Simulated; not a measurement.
(1) Predict a relaxed structure of VO(H2O)(acac)2 (C10H16O6V), charge 0, doublet, at PBE-D4/def2-SVP.

Answers

(1) 
```xyz
33

C    -1.872   -2.265   -0.291
C    -2.105   -3.615   -0.927
C    -2.601   -1.894    0.861
C    -2.437   -0.662    1.532
C    -3.249   -0.364    2.770
C     1.640    2.380    0.118
C     1.996    3.641    0.867
C     2.369    2.013   -1.037
C     2.204    0.777   -1.704
C     3.137    0.395   -2.828
O    -1.168    1.219   -1.431
O     0.940   -1.015    1.185
O    -0.996   -1.534   -0.874
O    -1.629    0.266    1.176
O     0.676    1.696    0.619
O     1.304   -0.093   -1.416
V    -0.409    0.307   -0.396
H     1.264   -0.197    1.616
H     1.610   -1.185    0.492
H    -2.851   -4.225   -0.385
H    -2.439   -3.471   -1.976
H    -1.142   -4.165   -0.976
H    -3.322   -2.614    1.270
H    -3.916   -1.198    3.059
H    -3.856    0.549    2.595
H    -2.562   -0.130    3.609
H     2.906    4.134    0.479
H     1.142    4.347    0.798
H     2.124    3.409    1.943
H     3.178    2.676   -1.370
H     3.968    1.111   -2.964
H     2.553    0.332   -3.769
H     3.542   -0.621   -2.643
```
Point group Cs (tolerance 0.1 Å). The metal has 6 neighbours: O 1.57 Å, O 2.46 Å, O 1.99 Å, O 1.99 Å, O 2.03 Å, O 2.03 Å. This is one stationary point.

Cost: the PBE-D4/def2-SVP relaxation behind this (33 atoms in its input) needed 57 s of wall time on one NVIDIA H100 GPU, with 2 threads of AMD EPYC 7R13. Command: `dft run in.yaml --threads 2 --pin off --events-out ev --progress --plain --max-ram 31744MiB --backend cuda --devices 0, --max-vram 18GiB`. The host and GPU were shared, and the program was a development build.
